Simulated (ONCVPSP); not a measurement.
Before and after: ONCV potential for Po (Z = 84)

```
Element                 : polonium (Po)
Generator               : ONCVPSP 4.0.1
Type                    : optimised norm-conserving Vanderbilt (ONCV)
Functional              : PBEsol
Relativity              : fully relativistic
Frozen core             : [Xe] 4f14 5d10
Valence charge          : 6
Reference configuration : 6s1 6p5
Partial waves           : 6s: rc 1.65 bohr, ncon 3, nbas 6, qcut 3.4 1/bohr, 1 projector; 6p: rc 2.45 bohr, ncon 4, nbas 7, qcut 4 1/bohr, 2 projectors, debl 2.7 Ha
Local potential         : polynomial inside 1.60 bohr (lpopt 5, dvloc0 0 Ha)
Core correction         : polynomial model core, fcfact 0.45
```

Open shells are filled in proportion to 2j + 1.

Change: p: nbas 8.

Cutoffs: the cutoffs (Ha) at which the residual kinetic energy of the hardest occupied pseudo-wave falls to 1 and 0.1 mHa per electron; they do not see the model core or the augmentation charge, which bear on the density cutoff. Errors are all-electron minus pseudo energies relative to the spin-unpolarised reference configuration.

Question: How do hardness, ghosts and transferability respond?

Answer: The potential gets neither clearly harder nor softer (14 Ha and 28 Ha → 14 Ha and 28 Ha); both files keep a bound ghost (s); the errors of the 4 common tests hardly move.

```csv
quantity,base,changed
"cutoff, loose",14 Ha,14 Ha
"cutoff, tight",28 Ha,28 Ha
loose cutoff by channel,"s 14 Ha, p 6.6 Ha","s 14 Ha, p 6.4 Ha"
bound ghosts,s,s
GHOST(+) flags under 300 eV,"p3/2 at 69.7 eV, p1/2 at 94.6 eV","p3/2 at 69.5 eV, p1/2 at 93.1 eV"
"error for 6s2 6p4, meV [ΔE -11.20 eV]",-23,-21
"error for 6s2 6p3, meV [ΔE -1.78 eV]",-12,-11
"error for 6s2 6p2, meV [ΔE 15.48 eV]",-24,-23
"error for 6s2 6p1, meV [ΔE 41.28 eV]",-102,-105
s: phases at 1.68 bohr within 0.05 rad from the reference energy up to (Ha; the scan ends near 5),2.5,2.5
p3/2: phases at 2.49 bohr within 0.05 rad from the reference energy up to (Ha; the scan ends near 5),3.0,3.0
p1/2: phases at 2.49 bohr within 0.05 rad from the reference energy up to (Ha; the scan ends near 5),3.3,3.2
"rms error of d²Exc/dni dnj with the model core, mHa",2.23,2.23
```

 A true bound ghost makes a file unfit for plane-wave use even where its test errors are small: the radial tests pick states by their node count and pass the ghost by.

The phases are scanned on a grid, which can step over a narrow ghost, so a range of agreement may be shorter than given.

Run times: of two timed runs behind this, the shorter took 8.1 s of wall time and the longer 8.4 s, on one thread (processor not recorded).
